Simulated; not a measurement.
A nudged elastic band was laid between two geometries of CH6N2OSi (11 atoms, charge 0, multiplicity 1).

Computed with an electronic-structure code, RKS PBE-D4/def2-SVP.

```yaml
movable_images: 5
climbing_image: yes
spring: 5.0 eV/Å²
optimiser: quadratic models (default)
start_path: through a guess of the saddle point
force_threshold: 0.03 eV/Å
iteration_limit: 60
end_points: relaxed
```

Image 0:

```xyz
11
Properties=species:S:1:pos:R:3
N 0.653 1.227 0.694
C 0.405 -0.069 0.138
O 1.516 -0.923 0.243
N -0.858 -0.708 0.495
Si -0.964 -0.129 -1.183
H 1.360 1.714 0.130
H 1.084 1.100 1.625
H 1.144 -1.827 0.277
H -1.364 -0.313 1.297
H -1.775 1.093 -1.499
H -1.135 -1.223 -2.194
```

Image 6:

```xyz
11
Properties=species:S:1:pos:R:3
N 0.823 1.063 0.904
C 0.490 -0.134 0.214
O 1.598 -0.971 0.241
N -0.784 -0.709 0.485
Si -0.908 -0.137 -1.195
H 1.784 1.358 0.700
H 0.180 1.831 0.685
H 1.241 -1.872 0.129
H -1.256 -0.483 1.371
H -1.657 1.167 -1.360
H -1.446 -1.170 -2.153
```

**Question.** Which bonds break or form, and what moves?

**Answer.** No bond is made or broken. The height of N1 over the plane of its neighbours goes from -0.41 to 0.35 Å.

**Question.** What energy profile does the band end with?

**Answer.** The forces met the threshold. The highest image is number 3 of 0 to 6, 0.150 eV above the first end and 0.144 eV above the last; the last end lies 0.006 eV above the first. A vibrational analysis at the climbing image gives one clearly imaginary mode, 395i cm⁻¹: a first-order saddle point.

```
image  path coordinate (Å)  energy (eV)  height of N1 over the plane of its neighbours (Å)
    0                 0.00        0.000                                              -0.41
    1                 0.61        0.036                                              -0.40
    2                 1.22        0.102                                              -0.35
    3                 1.83        0.150                                              -0.11
    4                 2.13        0.077                                               0.18
    5                 2.43        0.018                                               0.32
    6                 2.73        0.006                                               0.35
```

**Question.** What is the geometry of the highest image?

**Answer.** 
```xyz
11
Properties=species:S:1:pos:R:3:forces:R:3
N 0.845 1.162 0.672 0.00 0.00 0.00
C 0.493 -0.092 0.167 0.00 0.00 0.00
O 1.620 -0.911 0.205 0.00 0.00 0.00
N -0.775 -0.621 0.515 0.00 0.00 0.00
Si -0.965 -0.234 -1.207 0.00 0.00 0.00
H 1.831 1.390 0.775 0.00 0.00 0.00
H 0.164 1.695 1.205 0.00 0.00 0.00
H 1.368 -1.743 -0.238 0.00 0.00 0.00
H -1.221 -0.400 1.417 0.00 0.00 0.00
H -1.702 1.055 -1.486 0.00 0.00 0.00
H -1.594 -1.358 -2.003 0.00 0.00 0.00
```

**Question.** What are the harmonic wavenumbers there?

**Answer.** 395i, 194, 215, 281, 323, 334, 435, 493, 506, 548, 644, 704, 753, 903, 937, 981, 1100, 1156, 1300, 1388, 1533, 2086, 2115, 3382, 3538, 3677, 3707 cm⁻¹.

Run time: 3.2 min on 2 threads of Arm Neoverse V1 (shared host), peak memory 0.14 GiB.
